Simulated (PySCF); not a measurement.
Br₄Ti, multiplicity 1. Atoms are numbered in the order given.

```xyz
5

Ti     0.0000     0.0000     0.0000
Br     1.3317     1.3317    -1.3317
Br    -1.3317     1.3317     1.3317
Br    -1.3317    -1.3317    -1.3317
Br     1.3317    -1.3317     1.3317
```

The structure is a stationary point at PBE0-D3(BJ)/def2-SVP. The multiplicity is an assumed one; other spin states were not compared. The isomer is the one that the SMILES or the coordinates give; other isomers of the formula were not compared.

Calculation: B3LYP/def2-TZVP in PySCF.

ESP charges are fitted to the potential on shells at 1.4 to 2.0 van der Waals radii. Atomic charges (e):

```csv
atom,Mulliken,IAO,meta-Löwdin,ESP fit,Löwdin
Ti1,?,1.02,1.06,0.07,-1.02
Br2,?,-0.25,-0.26,-0.02,0.25
Br3,?,-0.25,-0.26,-0.02,0.25
Br4,?,-0.25,-0.26,-0.02,0.25
Br5,?,-0.25,-0.26,-0.02,0.25
```

**Question.** Complete the blanks. (Estimate from the structure and the level; the computed values follow.)

**Answer.** 
- Ti1, Mulliken: 0.95
- Br2, Mulliken: -0.24
- Br3, Mulliken: -0.24
- Br4, Mulliken: -0.24
- Br5, Mulliken: -0.24
